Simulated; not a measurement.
The numbers below are computed, except where a source is named.
Ionisation of Cm, [Rn] 5f7 6d1 7s2, to Cm+, [Rn] 5f7 7s2, under several functionals. Scalar-relativistic Kohn-Sham, spin-polarised, spherical densities, point nucleus; open shells are filled with parallel spins first (spin-orbit coupling, left out, can overturn this in heavy ions); a radial shooting solver on a logarithmic mesh with Libxc functionals.

| functional | E(Cm) (hartree) | Exc (hartree) | IE (eV) | -e(HOMO) (eV) | <r> HOMO (bohr) | IE error (eV) |
|---|---|---|---|---|---|---|
| BLYP | -31227.2653 | -511.6043 | 5.450 | 2.219 | 3.089 | -0.542 |
| B86b exchange with PBE correlation | -31227.8182 | -512.1882 | 5.672 | 2.459 | 3.059 | -0.320 |
| Wu-Cohen GGA | -31224.1037 | -508.4924 | 5.712 | 2.485 | 3.040 | -0.280 |
| exchange-only PBE | -31219.9388 | -504.2475 | 4.953 | 1.862 | 3.157 | -1.039 |
| exchange-only B88 | -31222.0403 | -506.3335 | 4.960 | 1.859 | 3.130 | -1.032 |
| RPBE | -31226.7569 | -511.1496 | 5.585 | 2.405 | 3.068 | -0.407 |

NIST Atomic Spectra Database: 5.992 eV (measured). Closest: Wu-Cohen GGA. The Delta-SCF values span 0.76 eV, the total energies 7.88 hartree. The highest occupied level is 6d. Open shells are spherical and high-spin; term and fine-structure splittings are not resolved. Spin-orbit splitting is averaged out at the scalar-relativistic level.

Run times: 12 timed runs behind this took 0.36 to 0.39 s of wall time each (median 0.38 s), on one thread (processor not recorded).
